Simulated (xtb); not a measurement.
xtb input (GFN2-xTB):

```bash
xtb mol.xyz --gfn 2 --ohess tight --chrg 1 --uhf 0
```
mol.xyz:
```
3

Al     0.00043315    -0.01585185     0.02091838
Br    -0.20520177     1.80803234    -1.47212778
Br     0.13971026    -1.81261728     1.49189610
```

End of the output:

```
normal termination of xtb
       1    164.01    -0.74626 ( 99.14%)    -0.70458 (  0.86%)    -0.74591
       2    164.07    -0.74609 ( 99.14%)    -0.70448 (  0.86%)    -0.74573
       3    259.54    -0.49638 ( 99.86%)    -0.56863 (  0.14%)    -0.49648
   ------------------------------------------------------------------------

   temp. (K)  partition function   enthalpy   heat capacity  entropy
                                   cal/mol     cal/K/mol   cal/K/mol   J/K/mol
 298.15  VIB   4.85                 1145.861      6.340      6.979
         ROT  0.480E+04              592.502      1.987     18.830
         INT  0.233E+05             1738.363      8.328     25.809
         TR   0.247E+28             1481.254      4.968     41.562
         TOT                        3219.6168    13.2958    67.3710   281.8802

       T/K    H(0)-H(T)+PV         H(T)/Eh          T*S/Eh         G(T)/Eh
   ------------------------------------------------------------------------
    298.15    0.513079E-02    0.805533E-02    0.320101E-01   -0.239548E-01
   ------------------------------------------------------------------------

         :::::::::::::::::::::::::::::::::::::::::::::::::::::
         ::                  THERMODYNAMIC                  ::
         :::::::::::::::::::::::::::::::::::::::::::::::::::::
         :: total free energy          -8.886233811436 Eh   ::
         ::.................................................::
         :: total energy               -8.862279018175 Eh   ::
         :: zero point energy           0.002924544796 Eh   ::
         :: G(RRHO) w/o ZPVE           -0.026879338057 Eh   ::
         :: G(RRHO) contrib.           -0.023954793261 Eh   ::
         :::::::::::::::::::::::::::::::::::::::::::::::::::::

optimized geometry written to: xtbopt.xyz

           -------------------------------------------------
          | TOTAL ENERGY               -8.862279018175 Eh   |
          | TOTAL ENTHALPY             -8.854223687406 Eh   |
          | TOTAL FREE ENERGY          -8.886233811436 Eh   |
          | GRADIENT NORM               0.000131035965 Eh/α |
          | HOMO-LUMO GAP               3.240592418115 eV   |
           -------------------------------------------------

------------------------------------------------------------------------
------------------------------------------------------------------------
 total:
 SCF:
 ANC optimizer:
 analytical hessian:
```
